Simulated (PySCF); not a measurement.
Parent: `[BH2:1][N:2]([CH3:3])[CH3:4]`, C2H8BN.

Method used: PBE0-D3(BJ)/def2-SVP geometry optimisation, gas phase in PySCF 2.14.0. One conformer each, not checked by frequencies here.

```json
{"coordinate of the parent": "B1–N2", "value": "1.391 Å"}
{"coordinate of the parent": "N2–C3", "value": "1.445 Å"}
{"coordinate of the parent": "N2–C4", "value": "1.444 Å"}
{"coordinate of the parent": "B1–N2–C3", "value": "123.2°"}
{"coordinate of the parent": "B1–N2–C4", "value": "123.2°"}
{"coordinate of the parent": "C3–N2–C4", "value": "113.6°"}
```

Problem. How does the shared frame change in `[CH3:1][N:2]([CH3:3])[BH:4][S:5][SiH3:6]` with N2–B4–S5–Si6 179°, C2H10BNSSi? Atoms pair as B1 = B4, N2 = N2, C3 = C1, C4 = C3 (parent first).

Solution. 
```tsv
parent	relative	value in the relative	change
B1–N2	B4–N2	1.396 Å	+0.005
N2–C3	N2–C1	1.444 Å	-0.001
N2–C4	N2–C3	1.443 Å	-0.001
B1–N2–C3	B4–N2–C1	121.6°	-1.6
B1–N2–C4	B4–N2–C3	124.5°	+1.3
C3–N2–C4	C1–N2–C3	113.9°	+0.3
```

Of the parent's bonds, B1–N2 changes most (+0.005 Å). Bonds of the relative outside the shared frame: B4–S5 1.832, S5–Si6 2.147 Å.

Problem. How does the shared frame change in `[CH3:1][C:2]#[C:3][BH:4][N:5]([CH3:6])[CH3:7]`, C5H10BN? Atoms pair as B1 = B4, N2 = N5, C3 = C6, C4 = C7 (parent first).

Solution. 
| parent | relative | value in the relative | change |
| --- | --- | --- | --- |
| B1–N2 | B4–N5 | 1.399 Å | +0.008 |
| N2–C3 | N5–C6 | 1.443 Å | -0.002 |
| N2–C4 | N5–C7 | 1.442 Å | -0.002 |
| B1–N2–C3 | B4–N5–C6 | 123.9° | +0.7 |
| B1–N2–C4 | B4–N5–C7 | 122.3° | -0.9 |
| C3–N2–C4 | C6–N5–C7 | 113.8° | +0.2 |

Of the parent's bonds, B1–N2 changes most (+0.008 Å). Bonds of the relative outside the shared frame: C1–C2 1.452, C2≡C3 1.220, C3–B4 1.529 Å.

Problem. How does the shared frame change in `[CH3:1][CH2:2][CH2:3][BH:4][N:5]([CH3:6])[CH3:7]` with C1–C2–C3–B4 -176°, C2–C3–B4–N5 -89°, C5H14BN? Atoms pair as B1 = B4, N2 = N5, C3 = C6, C4 = C7 (parent first).

Solution. 
```
  parent  relative  value in the relative  change
   B1–N2     B4–N5                1.401 Å  +0.010
   N2–C3     N5–C6                1.444 Å  -0.001
   N2–C4     N5–C7                1.443 Å  -0.001
B1–N2–C3  B4–N5–C6                 122.4°    -0.8
B1–N2–C4  B4–N5–C7                 124.6°    +1.4
C3–N2–C4  C6–N5–C7                 113.0°    -0.6
```

Of the parent's bonds, B1–N2 changes most (+0.010 Å). Bonds of the relative outside the shared frame: C1–C2 1.521, C2–C3 1.534, C3–B4 1.582 Å. Point group C2v → C1.

Run times: 4 timed runs behind this (PBE0-D3(BJ)/def2-SVP geometry optimisation; inputs of 12 to 21 atoms) needed 18 s to 2.1 min of wall time each, on one thread of Arm Neoverse V2 or Intel Xeon at 2.7 GHz. The hosts were shared with other jobs.
